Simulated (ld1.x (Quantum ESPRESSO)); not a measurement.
**At (Z = 85), ultrasoft: configuration errors across variants**

```
Element                 : At (Z = 85)
Generator               : ld1.x (Quantum ESPRESSO) 7.5
Type                    : ultrasoft
Functional              : PBEsol
Relativity              : scalar-relativistic
Frozen core             : [Xe] 4f14
Valence charge          : 17
Reference configuration : 5d10 6s1.75 6p5.25
Partial waves           : 6s (bound): rcut 1.25, rcutus 1.65 bohr; 6s channel at -0.9 Ry: rcut 1.25, rcutus 1.65 bohr; 6p (bound): rcut 2.00, rcutus 2.30 bohr; 6p channel at -0.05 Ry: rcut 2.00, rcutus 2.30 bohr; 5d (bound): rcut 1.45, rcutus 1.80 bohr; 5d channel at -2.2 Ry: rcut 1.45, rcutus 1.80 bohr
Local potential         : all-electron potential smoothed inside 2.00 bohr (lloc = -2)
Core correction         : Bessel-smoothed model core, default radius (core density twice the valence density)
Augmentation charge     : built from norm-conserving waves at rcut, not smoothed further
```

All-electron excitation energies from the reference (eV): (1) 5d10 6s2 6p5 -3.195; (2) 5d10 6s2 6p4 7.324; (3) 5d10 6s2 6p3 26.080; (4) 5d10 6s1 6p5 20.901; (5) 5d10 6s2 6p5.3 -4.878; (6) 5d10 6s2 6p4.5 1.087; (7) 5d10 6s2 6p2 53.776.

The default core radius of the base comes out at 0.78 bohr.

4 further variants failed, have other tests or another functional or relativity, and are left out.

A true bound ghost makes a file unfit for plane-wave use even where its test errors are small: the radial tests pick states by their node count and pass the ghost by.

Errors AE − PS in meV (a dash: test not solved or not reliable):

```tsv
change	(1)	(2)	(3)	(4)	(5)	(6)	(7)	bound ghosts
base	-2.8	-12	-27	-32	-1.4	-6.4	-51	s
local potential all-electron potential smoothed inside 2.54 bohr (lloc = -2)	-2.5	-11	-26	-31	-1.1	-6.0	-49	none
core correction Bessel-smoothed model core inside 0.70 bohr	-2.9	-12	-28	-33	-1.5	-6.5	-52	s
```

**Question.** Give the same row for: waves 6p (bound): rcut 2.00, rcutus 3.00 bohr; 6p channel at -0.05 Ry: rcut 2.00, rcutus 3.00 bohr.

**Answer.** -2.6, -12, -27, -30, -1.3, -6.4, -48; bound ghosts: s.

Timing: 4 timed runs behind this took 2.6 to 4 s of wall time each, on one thread (processor not recorded).
